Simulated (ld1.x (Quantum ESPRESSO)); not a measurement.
What one change does to a pseudopotential (Pu (Z = 94), TM)

ld1.x (Quantum ESPRESSO) 7.5 input, shortened:

```
&input
   title='Pu', zed=94., rel=1, dft='PBE', iswitch=3,
   config='[Rn] 5f6 6d0 7s0 7p0'
 /
 &inputp
   pseudotype=2, tm=.true., lloc=-2, rcloc=2.05,
   nlcc=.false.
 /
4
7S  1  0   0.00   0.00  2.90  2.90  0.0
6P  2  1   6.00   0.00  1.70  1.70  0.0
6D  3  2   0.00   0.00  3.75  3.75  0.0
5F  4  3   6.00   0.00  1.05  1.05  0.0
 &test
   configts(1)='5f6 6p6 6d0 7s0 7p0'
 /
```

All-electron outer shells of the reference configuration (PBE, scalar-relativistic, ld1.x):

```csv
shell,level (eV),outermost node (bohr),outermost maximum (bohr)
5d,-119.20,0.41,0.76
6s,-62.41,0.75,1.29
6p,-35.74,0.85,1.56
5f,-15.21,0.42,0.99
7s,-14.60,1.68,3.18
6d,-13.14,1.03,2.27
7p,-9.71,2.11,4.08
```

Change: wave 5f (bound): rc 1.05 bohr becomes 5f (bound): rc 1.52 bohr.

Cutoffs: the cutoffs (Ry, on a coarse ladder) from which the occupation-weighted sum of valence levels, in a spherical-Bessel basis at the reference potential, stays within 10 and 1 mRy of its value at 400 Ry; they do not see the model core or the augmentation charge, which bear on the density cutoff. Errors are all-electron minus pseudo energies relative to the spin-unpolarised reference configuration.

**Question.** What does the change do?

**Answer.** The potential gets softer (160 Ry and 200 Ry → 110 Ry and 140 Ry); both files keep a bound ghost (s); the errors of the 7 common tests hardly move. A larger radius leaves more room for a smooth pseudo-wave, so fewer plane waves are needed.

```tsv
quantity	base	changed
cutoff, loose	160 Ry	110 Ry
cutoff, tight	200 Ry	140 Ry
loose cutoff by channel (10 mRy a level)	p 25 Ry, f 140 Ry	p 25 Ry, f 100 Ry
bound ghosts	s	s
error for 5f6 6p6 6d0 7s2 7p0, meV [ΔE -18.05 eV]	+22	+22
error for 5f6 6p6 6d0 7s1 7p0, meV [ΔE -11.72 eV]	+11	+11
error for 5f5 6p6 6d0 7s0 7p0, meV [ΔE 21.66 eV]	-63	-59
error for 5f5 6p6 6d1 7s1 7p0, meV [ΔE -9.30 eV]	-144	-135
error for 5f7 6p6 6d0 7s0 7p0, meV [ΔE -9.64 eV]	-71	-67
error for 5f6 6p6 6d0 7s0 7p1, meV [ΔE -7.82 eV]	-6.1	-5.9
error for 5f6 6p6 6d1 7s1 7p0, meV [ΔE -15.49 eV]	+25	+25
s: phases at 4.06 bohr within 0.05 rad from the reference energy up to (Ry; the scan ends near 5)	0.4	0.4
p: phases at 4.06 bohr within 0.05 rad from the reference energy up to (Ry; the scan ends near 5)	2.0	2.0
d: phases at 4.06 bohr within 0.05 rad from the reference energy up to (Ry; the scan ends near 5)	0.4	0.4
f: phases at 4.06 bohr within 0.05 rad from the reference energy up to (Ry; the scan ends near 5)	-0.0	-0.0
```

 A true bound ghost makes a file unfit for plane-wave use even where its test errors are small: the radial tests pick states by their node count and pass the ghost by.

The phases are scanned on a grid, which can step over a narrow ghost, so a range of agreement may be shorter than given.

Of two timed runs behind this, the shorter took 2.2 s of wall time and the longer 2.3 s, on one thread (processor not recorded).
